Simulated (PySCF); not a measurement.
Cost against size for one kind of job: PBE0-D3(BJ)/def2-SVP geometry optimisation, gas phase, def2 core potentials past Kr in PySCF; work: geometry optimisation from a GFN2-xTB start shaken at random. Hardware: Arm Neoverse N1, one thread, shared host. The host was shared with other jobs, so the times are rough. Peak memory is the resident size of the whole Python process, interpreter and libraries included.

```tsv
species (SMILES)	atoms	electrons	basis functions	SCF cycles	gradient evaluations	wall time	peak memory
[F][Hf]1([F])([F])([F])<-[NH2]CC[NH2]->1	17	142	184	78	12	7.8 min	0.79 GiB
C[SiH2]O[Si@@H]1CC[SiH2]O1	20	88	184	75	12	?	?
[SiH3]S[C@H]1CCCCS1	20	88	184	68	10	?	?
C=C(C)[SiH](O[SiH3])O[SiH3]	20	88	184	55	8	4.4 min	0.81 GiB
C=[CH][Sn]([CH]=C)([CH]=C)[N]=C=O	19	116	197	63	8	?	?
```

**Question.** Estimate the withheld figures.

**Answer.** `C[SiH2]O[Si@@H]1CC[SiH2]O1`: 6.6 min, 0.80 GiB; `[SiH3]S[C@H]1CCCCS1`: 5.6 min, 0.91 GiB; `C=[CH][Sn]([CH]=C)([CH]=C)[N]=C=O`: 6.0 min, 1.1 GiB.

**Question.** Which species took longest, and how many times the shortest run?

**Answer.** `[F][Hf]1([F])([F])([F])<-[NH2]CC[NH2]->1`, at 7.8 min: about 1.8 times the shortest (4.4 min).
